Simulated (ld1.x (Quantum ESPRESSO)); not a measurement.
## Configuration tests for manganese (Mn) (PAW)

- Element: manganese
- Generator: ld1.x (Quantum ESPRESSO) 7.5
- Type: PAW
- Functional: PBEsol
- Relativity: scalar-relativistic
- Frozen core: [Ne]
- Valence charge: 15
- Reference configuration: 3s2 3p6 3d5 4s0 4p0 (charge +2)
- Partial waves: 3s (bound): rcut 1.15, rcutus 1.40 bohr; 4s (bound, empty): rcut 1.15, rcutus 1.40 bohr; 3p (bound): rcut 1.20, rcutus 1.40 bohr; 4p (bound, empty): rcut 1.20, rcutus 1.40 bohr; 3d (bound): rcut 0.85, rcutus 1.20 bohr; 3d channel at 2.1 Ry: rcut 0.85, rcutus 1.20 bohr
- Local potential: all-electron potential smoothed inside 0.90 bohr (lloc = -1)
- Core correction: a·sin(br)/r model core, default radius (ld1.x builds one for every PAW set, though the input has nlcc=.false.)
- Augmentation charge: BESSEL, radius 0.90 bohr

Energies are relative to the spin-unpolarised reference configuration 3s2 3p6 3d5 4s0 4p0; without spin polarisation the order of configurations can differ from experiment.

Its overlap operator is not positive definite in a basis up to 400 Ry (lowest eigenvalue p -0.29), so the file is unfit for use: the generalised eigenproblem breaks down once the basis is large enough, and its test numbers describe a broken file.

| valence configuration | charge | ΔE all-electron (eV) | error AE − PS (meV) |
| --- | --- | --- | --- |
| 3s2 3p6 3d5 4s2 4p0 | 0 | -23.944 | +2.0 |
| 3s2 3p6 3d5 4s1 4p0 | +1 | -15.511 | +1.3 |
| 3s2 3p6 3d4 4s0 4p0 | +3 | 32.480 | +3.0 |
| 3s2 3p6 3d5 4s0 4p1 | +1 | -10.753 | +0.9 |
| 3s2 3p5 3d5 4s2 4p0 | +1 | 37.928 | -14 |
| 3s2 3p6 3d6 4s0 4p0 | +1 | -17.169 | +0.5 |
| 3s2 3p6 3d3 4s0 4p0 | +4 | 83.201 | +24 |

The ghost test of this file was not conclusive.

The run behind this needed 2.5 s (wall time) on one thread (processor not recorded).
